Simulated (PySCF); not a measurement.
CH5NO2Si2, SMILES N#CO[Si@H](O)[SiH3]. Atoms are numbered in the order given.

```xyz
11

N      2.2432    -0.8269     1.5317
C      1.8322    -0.3098     0.5749
O      1.3802     0.2541    -0.4781
Si    -0.2944     0.6419    -0.7120
O     -0.6783     1.9872     0.1627
Si    -1.5421    -1.2384    -0.0625
H     -0.3237     1.0278    -2.1382
H     -0.8381     1.8927     1.1071
H     -0.9692    -2.4720    -0.6754
H     -2.9488    -1.0416    -0.5256
H     -1.5190    -1.3388     1.4274
```
Charge 0, spin multiplicity 1.

Coordinates come from a PBE0-D3(BJ)/def2-SVP optimisation. The structure was generated by enumeration; whether it is a known compound was not checked. One conformer was computed; it need not be the lowest.

The numbers are results of PBE/def2-TZVP (PySCF), not measurements.

ESP charges are fitted to the potential on shells at 1.4 to 2.0 van der Waals radii. Atomic charges (e):

```csv
atom,IAO,ESP fit,Mulliken,meta-Löwdin
N1,-0.34,-0.53,(withheld),-0.31
C2,0.29,0.49,(withheld),0.25
O3,-0.48,-0.26,-0.22,-0.46
Si4,1.03,0.45,(withheld),0.93
O5,-0.75,-0.55,-0.44,-0.70
Si6,0.20,-0.08,-0.03,0.12
H7,-0.11,0.00,0.00,-0.08
H8,0.38,0.42,(withheld),0.36
H9,-0.07,0.03,0.01,-0.04
H10,-0.07,0.02,0.00,-0.05
H11,-0.07,0.02,0.01,-0.04
```

### Question
Complete the blanks. (The exact figures need the calculation; the answer reports its results.)

### Answer

- N1, Mulliken: -0.07
- C2, Mulliken: -0.02
- Si4, Mulliken: 0.42
- H8, Mulliken: 0.33

### Question
Give the Mayer and Wiberg (Löwdin basis) orders of the bonds. (An estimate is asked for; the answer gives what the named calculation found.)

### Answer

```json
[
 {"bond": "N1–C2", "Mayer": "3.00", "Wiberg": "3.32"},
 {"bond": "C2–O3", "Mayer": "1.23", "Wiberg": "1.91"},
 {"bond": "O3–Si4", "Mayer": "0.93", "Wiberg": "1.25"},
 {"bond": "Si4–O5", "Mayer": "1.30", "Wiberg": "1.75"},
 {"bond": "Si4–Si6", "Mayer": "0.94", "Wiberg": "1.10"},
 {"bond": "Si4–H7", "Mayer": "0.93", "Wiberg": "0.91"},
 {"bond": "O5–H8", "Mayer": "0.87", "Wiberg": "1.01"},
 {"bond": "Si6–H9", "Mayer": "0.93", "Wiberg": "0.96"},
 {"bond": "Si6–H10", "Mayer": "0.94", "Wiberg": "0.95"},
 {"bond": "Si6–H11", "Mayer": "0.93", "Wiberg": "0.95"}
]
```
